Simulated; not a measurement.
Q: The mean radii <r> (bohr) of the occupied orbitals of an atom or ion are listed with their occupations. All-electron calculation, scalar-relativistic Kohn-Sham, PBE, spin-polarised, spherical densities, finite nucleus; Fermi nuclear charge, rms radius of each element as measured or else 0.836 A^(1/3) + 0.57 fm. Program: a radial shooting solver on a logarithmic mesh with Libxc functionals.

| orbital | occ. | <r> |
|---|---|---|
| 1s up | 1 | 0.01366 |
| 1s down | 1 | 0.01366 |
| 2s up | 1 | 0.05733 |
| 2s down | 1 | 0.05733 |
| 2p up | 3 | 0.05340 |
| 2p down | 3 | 0.05340 |
| 3s up | 1 | 0.1479 |
| 3s down | 1 | 0.1479 |
| 3p up | 3 | 0.1521 |
| 3p down | 3 | 0.1521 |
| 3d up | 5 | 0.1383 |
| 3d down | 5 | 0.1383 |
| 4s up | 1 | 0.3203 |
| 4s down | 1 | 0.3203 |
| 4p up | 3 | 0.3449 |
| 4p down | 3 | 0.3449 |
| 4d up | 5 | 0.3580 |
| 4d down | 5 | 0.3580 |
| 4f up | 7 | 0.3546 |
| 4f down | 7 | 0.3546 |
| 5s up | 1 | 0.6679 |
| 5s down | 1 | 0.6670 |
| 5p up | 3 | 0.7520 |
| 5p down | 3 | 0.7506 |
| 5d up | 5 | 0.8844 |
| 5d down | 5 | 0.8823 |
| 6s up | 1 | 1.467 |
| 6s down | 1 | 1.474 |
| 6p up | 3 | 1.800 |
| 6p down | 3 | 1.818 |
| 5f up | 3 | 1.452 |
| 7s up | 1 | 3.886 |
| 7s down | 1 | 3.907 |
| 7p up | 1 | 5.441 |

Name the element and its charge. Open shells, if any, are filled with parallel spins first.

A: Z = 92, uranium, charge 0: U in [Rn] 5f3 7s2 7p1. The 1s radius gives Z: for a bare nucleus <r> = (2 gamma + 1)/(2Z) with gamma = sqrt(1 - (Z/c)^2), 0.01349 bohr for Z = 92, and screening makes it slightly larger (0.01366 here). The occupations add up to 92, and the charge is Z minus that.

Timing: the run behind this took 0.44 s (wall time) on one thread (processor not recorded).
